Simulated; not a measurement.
Bi+, configuration [Hg] 6p2.

All-electron calculation, Dirac Kohn-Sham, BLYP, spin-unpolarised, spherical densities, point nucleus; open shells fill j = l - 1/2 first. Program: a radial shooting solver on a logarithmic mesh with Libxc functionals.

Energy parts (hartree):
| part | energy |
|---|---|
| total | -21582.3872 |
| kinetic | 25250.3258 |
| electron-nucleus | -54709.4271 |
| Hartree | 8276.2677 |
| exchange-correlation | -399.5535 |

Orbitals (lengths in bohr, moments of r in powers of bohr; <r^-3> diverges for s and p1/2):
| orbital | occ. | eigenvalue (hartree) | <r^2> | <1/r> | <r^-3> |
|---|---|---|---|---|---|
| 1s1/2 | 2 | -3327.196 | 0.0003459 | 103.4 | - |
| 2s1/2 | 2 | -597.4656 | 0.005184 | 25.62 | - |
| 2p1/2 | 2 | -573.9802 | 0.003642 | 25.54 | - |
| 2p3/2 | 4 | -488.6910 | 0.004823 | 20.24 | 24420 |
| 3s1/2 | 2 | -144.3818 | 0.03358 | 9.385 | - |
| 3p1/2 | 2 | -133.7872 | 0.03049 | 9.291 | - |
| 3p3/2 | 4 | -114.6910 | 0.03680 | 7.903 | 5795 |
| 3d3/2 | 4 | -97.36270 | 0.02802 | 7.804 | 1019 |
| 3d5/2 | 6 | -93.31521 | 0.02972 | 7.498 | 827.0 |
| 4s1/2 | 2 | -33.32108 | 0.1605 | 3.990 | - |
| 4p1/2 | 2 | -28.71774 | 0.1625 | 3.879 | - |
| 4p3/2 | 4 | -24.01036 | 0.1934 | 3.398 | 1435 |
| 4d3/2 | 4 | -16.53337 | 0.2000 | 3.204 | 229.9 |
| 4d5/2 | 6 | -15.65519 | 0.2106 | 3.096 | 182.1 |
| 5s1/2 | 2 | -6.03352 | 0.7743 | 1.671 | - |
| 4f5/2 | 6 | -5.95111 | 0.2292 | 2.766 | 40.64 |
| 4f7/2 | 8 | -5.74933 | 0.2356 | 2.725 | 38.46 |
| 5p1/2 | 2 | -4.43751 | 0.8830 | 1.549 | - |
| 5p3/2 | 4 | -3.52893 | 1.072 | 1.372 | 273.0 |
| 5d3/2 | 4 | -1.30981 | 1.697 | 1.089 | 29.65 |
| 5d5/2 | 6 | -1.19956 | 1.825 | 1.047 | 22.83 |
| 6s1/2 | 2 | -0.78026 | 5.172 | 0.6019 | - |
| 6p1/2 | 2 | -0.45865 | 7.785 | 0.4878 | - |
| 6p3/2 | 0 | -0.37744 | 9.941 | 0.4262 | 23.36 |

The highest occupied level is 6p1/2 at -12.480 eV. The density falls to 0.001 e/bohr^3 at r = 4.23 bohr. For comparison, the ionisation energy in NIST's Atomic Spectra Database is 16.703 eV (measured). In exact Kohn-Sham theory the highest level is minus the ionisation energy, but local and semilocal functionals leave it too shallow, through self-interaction and a potential that decays too fast; potentials with the right tail come closer. Summed over all electrons, <r^2> = 58.60 bohr^2, which gives a Langevin (diamagnetic) susceptibility term of -46.4 x 10^-6 cm^3/mol.

Beside tabulated values, note that spin-unpolarised runs miss the spin-polarisation part of the exchange energy of open shells.

Timing: the calculation behind this took 0.17 s of wall time on one thread (processor not recorded).
